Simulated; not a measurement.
C2H6OSSi can be A, `COC([SiH3])=S`, or B, `O/C([SiH3])=C/S`.

Computed with an electronic-structure code on PBE0-D4/def2-TZVP structures; ΔE is electronic, products minus reactants. CBS: MP2 limit from def2 TZ/QZ plus the TZ coupled-cluster correction, frozen cores. DFT in def2-TZVPP. B3LYP here is the variant with VWN-RPA as its local correlation; programs differ in this. One conformer a species, not always the lowest.

Which isomer does CCSD(T)/CBS put lower? Give the gap. (Best estimate.)

The calculation gave: B, by 4.4 kcal/mol.

Give E(B) − E(A) in kcal/mol with BLYP-D4, CCSD(T)/def2-SVP, CCSD/def2-TZVPP, B3LYP-D4, LDA (SPW92), MP2/def2-TZVPP, CCSD(T)/def2-TZVPP. (Best estimate.)

Computed: BLYP-D4 -1.2, CCSD(T)/def2-SVP -2.2, CCSD/def2-TZVPP -4.9, B3LYP-D4 -2.9, LDA (SPW92) -3.6, MP2/def2-TZVPP -3.8, CCSD(T)/def2-TZVPP -3.7. None reverses the order clearly.

Does the order hold for the free energy at 298.15 K (harmonic terms from PBE0-D4)? (Best estimate.)

Computed: Yes: G(B) − G(A) = -5.4 kcal/mol, for one conformer each. Modes under 60 cm⁻¹, often nearly free rotors, make the harmonic entropy too high.

Largest T1 diagnostic: 0.017.

From BLYP to BHLYP (50 % exact exchange), in def2-TZVPP and without D4, E(B) − E(A) moves by −3.6 kcal/mol. In def2-TZVPP, CCSD(T) changes the Hartree–Fock value by +1.8 kcal/mol (the triples alone add +1.2 kcal/mol) and MP2 changes it by +1.7 kcal/mol.

Wall times of runs on species here (11 atoms): BLYP-D4/def2-TZVPP single point (2 runs), 2.2 to 2.5 s each; CCSD(T)/def2-SVP single point (2 runs), 4.7 to 4.8 s each; PBE0-D4/def2-TZVP relaxation (2 runs), 22 to 29 s each; PBE0-D4/def2-TZVP vibrational analysis (2 runs), 2.5 to 2.8 min each. They ran on 4 threads of Arm Neoverse V1 (where recorded). Some hosts were shared with other jobs. The program was a development build.
